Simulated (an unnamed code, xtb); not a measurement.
One start, two levels: [SnBr3]+ (intended: SMILES [Br][Sn+]([Br])[Br]), every atom displaced at random, sigma 0.30 A.

```xyz
4

Sn    -0.1704     0.1855     0.2255
Br     1.3665    -1.7974     0.8549
Br    -2.4112    -0.4638    -0.4765
Br     1.2149     2.0758    -0.6039
```
Charge +1, spin multiplicity 1.

With GFN2-xTB in xtb the first stationary point (minimum) lies 3.44 kcal/mol below the start; the intended bonds are there; point group D3h.

Problem. What does PBE0/def2-TZVP with def2 ECPs, restricted in the unnamed code give from the same start?

Solution. The same connectivity: the first stationary point (minimum) lies 11.9 kcal/mol below the start; the intended bonds are there; point group D3h.
Bond lengths (Å): Sn1–Br2 2.381, Sn1–Br3 2.381, Sn1–Br4 2.381; angles (°): Br2–Sn1–Br3 120.0, Br2–Sn1–Br4 120.0, Br3–Sn1–Br4 120.0.  Bonds are judged by distance (1.2 times the sum of covalent radii, 1.32 for bridging hydrogen, 1.5 where pieces are held stiffly; atoms across a flat four-ring of two O, N, S or halogen bridges, and doubly bridged s-block atoms, are not joined).
